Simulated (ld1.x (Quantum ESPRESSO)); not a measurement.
Scattering properties, PAW potential for scandium (Sc)

- Element: scandium (Sc)
- Generator: ld1.x (Quantum ESPRESSO) 7.5
- Type: PAW
- Functional: PBE
- Relativity: non-relativistic
- Frozen core: [Ne]
- Valence charge: 11
- Reference configuration: 3s2 3p6 3d1 4s0 4p0 (charge +2)
- Partial waves: 3s (bound): rcut 1.60, rcutus 2.15 bohr; 4s (bound, empty): rcut 1.60, rcutus 2.15 bohr; 3p (bound): rcut 1.60, rcutus 1.75 bohr; 4p (bound, empty): rcut 1.60, rcutus 1.75 bohr; 3d (bound): rcut 1.45, rcutus 1.90 bohr; 3d channel at -0.88 Ry: rcut 1.45, rcutus 1.90 bohr
- Local potential: all-electron potential smoothed inside 1.55 bohr (lloc = -2)
- Core correction: Bessel-smoothed model core, default radius (core density twice the valence density)
- Augmentation charge: BG, radius 1.65 bohr

The phase is arctan(r·u′/u) with u = r·R(r), unwrapped; energies in Ry, scanned from -7 to 5 Ry. A pole is an energy at which the radial function vanishes at the test radius. The pseudo phase is shifted by a multiple of π to meet the all-electron one at the reference energy, and phase errors are pseudo minus all-electron; the curves can meet again beyond the range given. Levels narrower than the energy grid can be missing from the lists of poles.

| channel | radius (bohr) | reference energy (Ry) | poles, all-electron | poles, pseudo | unbroken range about the reference energy with phases within 0.05 rad | phase error 1 Ry above the reference energy (rad) |
| --- | --- | --- | --- | --- | --- | --- |
| s | 2.34 | -1.16 | -5.01, 3.18 | -5.01, 2.92 | below 4.4 | -0.004 |
| p | 2.34 | -0.86 | -3.39, 4.12 | -3.39, 4.02 | the whole range | -0.001 |
| d | 2.34 | -1.33 | -0.83 | -0.83 | below 1.6 | +0.000 |

Phases in the p channel:

```csv
E (Ry),all-electron,pseudo
-7.00,1.377,1.377
-6.74,1.371,1.371
-6.48,1.364,1.364
-6.22,1.357,1.357
-5.96,1.348,1.348
-5.70,1.338,1.338
-5.44,1.326,1.326
-5.18,1.311,1.311
-4.92,1.291,1.291
-4.66,1.263,1.263
-4.40,1.217,1.217
-4.14,1.121,1.121
-3.88,0.750,0.750
-3.62,-1.184,-1.184
-3.36,-1.594,-1.594
-3.10,-1.698,-1.698
-2.84,-1.752,-1.752
-2.58,-1.791,-1.791
-2.32,-1.825,-1.825
-2.06,-1.858,-1.858
-1.80,-1.894,-1.894
-1.54,-1.935,-1.935
-1.28,-1.986,-1.986
-1.02,-2.050,-2.050
-0.76,-2.136,-2.136
-0.50,-2.260,-2.260
-0.24,-2.445,-2.446
0.02,-2.732,-2.733
0.28,-3.141,-3.143
0.54,-3.582,-3.585
0.80,-3.923,-3.926
1.06,-4.146,-4.150
1.32,-4.292,-4.295
1.58,-4.391,-4.394
1.84,-4.462,-4.465
2.10,-4.516,-4.519
2.36,-4.558,-4.561
2.62,-4.591,-4.595
2.88,-4.620,-4.623
3.14,-4.644,-4.648
3.40,-4.665,-4.669
3.66,-4.683,-4.688
3.92,-4.700,-4.706
4.18,-4.716,-4.723
4.44,-4.731,-4.738
4.70,-4.745,-4.754
4.96,-4.760,-4.769
```

The run behind this needed 0.83 s (wall time) on one thread (processor not recorded).
